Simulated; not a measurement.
Program: an electronic-structure code.

The input (input.yaml):

```yaml
crystal:
  lattice:
    - [7.67918, 0.0, 0.0]
    - [3.83959, 6.650365, 0.0]
    - [0.0, 0.0, 19.128765]
  atoms:
    - { symbol: H, position: [0.16666667, 0.16666667, 0.0522773] }
    - { symbol: H, position: [0.66666667, 0.16666667, 0.0522773] }
    - { symbol: H, position: [0.16666667, 0.66666666, 0.0522773] }
    - { symbol: H, position: [0.66666667, 0.66666666, 0.0522773] }
    - { symbol: Si, position: [0.16666667, 0.16666667, 0.1306932] }
    - { symbol: Si, position: [0.66666667, 0.16666667, 0.1306932] }
    - { symbol: Si, position: [0.16666667, 0.66666666, 0.1306932] }
    - { symbol: Si, position: [0.66666667, 0.66666666, 0.1306932] }
    - { symbol: Si, position: [-0.16156099, 0.3315394, 0.17371112] }
    - { symbol: Si, position: [0.33950795, 0.33378046, 0.16680918] }
    - { symbol: Si, position: [-0.16829295, 0.82972293, 0.17048607] }
    - { symbol: Si, position: [0.32898951, 0.83347476, 0.16684343] }
    - { symbol: Si, position: [-0.17416305, 0.34341945, 0.29620258] }
    - { symbol: Si, position: [0.34843601, 0.32981642, 0.28773354] }
    - { symbol: Si, position: [-0.16514756, 0.82363258, 0.29382385] }
    - { symbol: Si, position: [0.30958839, 0.84926656, 0.28829897] }
    - { symbol: Si, position: [-0.01620808, 0.01026283, 0.32704783] }
    - { symbol: Si, position: [0.50118104, -0.00473072, 0.32643988] }
    - { symbol: Si, position: [0.02405525, 0.48151408, 0.33052863] }
    - { symbol: Si, position: [0.49277556, 0.52502931, 0.33101191] }
    - { symbol: F, position: [0.51537103, -0.03354676, 0.41028795] }
    - { symbol: F, position: [0.05818631, 0.41980941, 0.41169096] }
    - { symbol: F, position: [0.49293486, 0.50021978, 0.41454981] }
basis:
  ecutwfc: 420.0
kpoints:
  mp_grid: { grid: [2, 2, 1] }
hamiltonian:
  xc: lda
  pseudopotentials: { kind: paw, paw: { folder: soft_1 } }
scf:
  occupations: { method: fermi_dirac, width: 0.02 }
  lower_state_search: "off"
  max_iter: 3
md:
  timestep: 0.75
  n_steps: 25
  ensemble: nvt_nose_hoover
  temperature: 450.0
  initial_velocities: maxwell_boltzmann
  seed: 257807
  nose_hoover: { tau: 100.0, chain_length: 5 }
  constraints: [{ sites: [0, 1, 2, 3, 4, 5, 6, 7] }]
```

Run as:

```bash
$ dft run input.yaml --threads 1 --pin off --max-ram 3072MiB --backend cpu --events-out ev --progress --plain --runs-dir out
```

**Question.** What does the program answer?

**Answer.** The calculation stopped without meeting its thresholds.

```
[...]
Error: did not converge after 3 iterations: dr2 = 1.62e0 (threshold 2.30e-8), under the density mixer `msr1`, which `scf.mixing.algorithm: auto` chose by the deck's other keys (type `scf.mixing.algorithm: msr1` to keep it); raise `scf.max_iter`, which need not help a stalled SCF, or adjust the mixing (`scf.mixing`) or, under a smearing, its width (`scf.occupations.width`, in either direction: another width is another result); the deck sets no `scf.convergence.dr2_threshold`, so that threshold …
```

Run time: the run behind this (23 atoms in its input, 3 SCF iterations) lasted 7.2 s of wall time on one thread of Intel Xeon Platinum 8488C (Sapphire Rapids), with a peak memory of 0.85 GiB. The host was shared with other jobs. The program was a development build.
